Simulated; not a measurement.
Kinetic energies: the exact non-interacting value of the Kohn-Sham orbitals and orbital-free approximations, in hartree. Species: Lr3+ [Rn] 5f14; O+ [He] 2s2 2p3; Zn29+ 1s1; Ra [Rn] 7s2; Zn [Ar] 3d10 4s2. All-electron calculation, non-relativistic Kohn-Sham, exchange-only PBE, spin-polarised, spherical densities, point nucleus. Program: a radial shooting solver on a logarithmic mesh with Libxc functionals. Every spin shell is full or empty, so the densities are truly spherical. Functionals are evaluated on that one density, not self-consistently.

functional         Lr3+       O+    Zn29+       Ra       Zn
exact           33555.0  74.3108  449.804  23092.7  1777.78
Thomas-Fermi      32132   67.670   412.76    22063   1664.8
TF + vW           43038   126.11   862.56    29979   2542.1
TF + vW/9         33343   74.163   462.73    22942   1762.3
TF + vW/5         34313   79.358   502.72    23646   1840.2
LC94              33569   74.404   460.41    23102   1775.8
APBEK             33574   74.464   459.69    23107   1777.4
revAPBEK          33614   74.916   463.70    23137   1781.7
Perdew 92         33346   74.176   462.83    22944   1762.5
Thakkar           33274   74.440   461.27    22910   1767.9
Pearson           33301   72.094   439.80    22909   1754.8
LKT               38414   106.52   732.17    26640   2192.6
PG1               37334   101.48   699.32    25856   2106.2
DePristo-Kress    33490   73.850   463.64    23050   1774.3
Ernzerhof         33405   75.191   480.60    22988   1769.1

Time and hardware: 5 timed runs behind this took 0.07 to 0.49 s of wall time each (median 0.27 s), on one thread (processor not recorded).
